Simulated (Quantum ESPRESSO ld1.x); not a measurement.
The numbers below are computed, except where a source is named.
All-electron atom: Md76+ in [Ar] 3d7.

Code: ld1.x of Quantum ESPRESSO 7.5. Model: Dirac Kohn-Sham, relativistic LDA (MacDonald-Vosko exchange, VWN5 correlation), spin-unpolarised, spherical densities, point nucleus; open shells fill j = l - 1/2 first.

Energy parts (eV):
total: -802099
kinetic: 1084065
electron-nucleus: -1976371
Hartree: 96602
exchange-correlation: -6395

Orbitals (lengths in bohr, moments of r in powers of bohr):
| orbital | occ. | eigenvalue (eV) | <r> |
|---|---|---|---|
| 1s1/2 | 2 | -150965.127 | 0.01183 |
| 2s1/2 | 2 | -33911.484 | 0.04861 |
| 2p1/2 | 2 | -33010.412 | 0.03883 |
| 2p3/2 | 4 | -26896.714 | 0.05019 |
| 3s1/2 | 2 | -12651.188 | 0.1239 |
| 3p1/2 | 2 | -12279.408 | 0.1154 |
| 3p3/2 | 4 | -10722.641 | 0.1338 |
| 3d3/2 | 4 | -10218.998 | 0.1139 |
| 3d5/2 | 3 | -9909.855 | 0.1192 |

The highest occupied level is 3d5/2 at -9909.9 eV. For comparison, the ionisation energy in NIST's Atomic Spectra Database is 10020 eV (theoretical). In exact Kohn-Sham theory the highest level is minus the ionisation energy, but local and semilocal functionals leave it too shallow, through self-interaction and a potential that decays too fast; potentials with the right tail come closer. Summed over all electrons, <r^2> = 0.2819 bohr^2, which gives a Langevin (diamagnetic) susceptibility term of -0.223 x 10^-6 cm^3/mol. The density falls to 0.001 e/bohr^3 at r = 0.45 bohr.

Run on one thread of a shared host, so times are rough (Intel(R) Xeon(R) Processor @ 2.60GHz): 0.61 s of CPU time, 0.64 s wall, 19 iterations on 2153 mesh points.

Beside tabulated values, note that spin-unpolarised runs miss the spin-polarisation part of the exchange energy of open shells.
